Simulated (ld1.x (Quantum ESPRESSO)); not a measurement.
# Scattering properties, PAW potential for iron

iron, PAW, made with ld1.x (Quantum ESPRESSO) 7.5 (PBEsol, scalar-relativistic). Core [Ne] 3s2, reference 3p6 3d6 4s2 4p0. Waves: 4s (bound): rcut 1.75, rcutus 2.05 bohr; 4s channel at -0.05 Ry: rcut 1.75, rcutus 2.05 bohr; 3p (bound): rcut 1.20, rcutus 1.40 bohr; 4p (bound, empty): rcut 1.20, rcutus 1.40 bohr; 3d (bound): rcut 1.15, rcutus 1.60 bohr; 3d channel at 0.25 Ry: rcut 1.15, rcutus 1.60 bohr. Local part: all-electron potential smoothed inside 1.15 bohr (lloc = -1). Core correction: Bessel-smoothed model core, default radius (core density twice the valence density). Augmentation charge: BESSEL, radius 1.15 bohr.

The phase is arctan(r·u′/u) with u = r·R(r), unwrapped; energies in Ry, scanned from -6 to 5 Ry. A pole is an energy at which the radial function vanishes at the test radius. The pseudo phase is shifted by a multiple of π to meet the all-electron one at the reference energy, and phase errors are pseudo minus all-electron; the curves can meet again beyond the range given. Levels narrower than the energy grid can be missing from the lists of poles.

| channel | radius (bohr) | reference energy (Ry) | poles, all-electron | poles, pseudo | unbroken range about the reference energy with phases within 0.05 rad | phase error 1 Ry above the reference energy (rad) |
| --- | --- | --- | --- | --- | --- | --- |
| s | 2.25 | -0.39 | 2.95 | 2.91 | the whole range | -0.000 |
| p | 2.25 | -0.10 | -4.36, 4.13 | -4.36, 1.23 | -0.2 to 0.1 | -0.786 |
| d | 2.25 | -0.55 | -0.30 | -0.30 | the whole range | -0.000 |

Note: ghost state, extra bound levels that the all-electron valence spectrum of the same l lacks: s at -108.4 eV (p not tested). A true bound ghost makes a file unfit for plane-wave use. Its overlap operator is not positive definite in a basis up to 400 Ry (lowest eigenvalue p -480.28), so the file is unfit for use: the generalised eigenproblem breaks down once the basis is large enough, and its test numbers describe a broken file.

Phases in the p channel:

```csv
E (Ry),all-electron,pseudo
-6.00,1.371,1.372
-5.74,1.364,1.365
-5.48,1.355,1.357
-5.22,1.343,1.345
-4.96,1.324,1.327
-4.70,1.277,1.280
-4.44,-0.583,-0.576
-4.18,-1.720,-1.717
-3.92,-1.765,-1.762
-3.66,-1.787,-1.783
-3.40,-1.803,-1.798
-3.14,-1.818,-1.812
-2.88,-1.833,-1.826
-2.62,-1.848,-1.840
-2.36,-1.866,-1.856
-2.10,-1.886,-1.874
-1.84,-1.909,-1.894
-1.58,-1.936,-1.918
-1.32,-1.969,-1.947
-1.06,-2.011,-1.983
-0.80,-2.064,-2.029
-0.54,-2.136,-2.088
-0.28,-2.236,-2.598
-0.02,-2.381,-2.385
0.24,-2.601,-2.702
0.50,-2.930,-3.356
0.76,-3.351,-4.104
1.02,-3.747,-4.519
1.28,-4.032,-4.750
1.54,-4.221,-4.921
1.80,-4.346,-5.089
2.06,-4.434,-5.298
2.32,-4.499,-5.601
2.58,-4.549,-6.049
2.84,-4.589,-6.561
3.10,-4.621,-6.954
3.36,-4.649,-7.201
3.62,-4.673,-7.355
3.88,-4.694,-7.459
4.14,-4.713,-7.532
4.40,-4.731,-7.587
4.66,-4.748,-7.629
4.92,-4.765,-7.663
```

Cost: the calculation behind this took 3.4 s of wall time on one thread (processor not recorded).
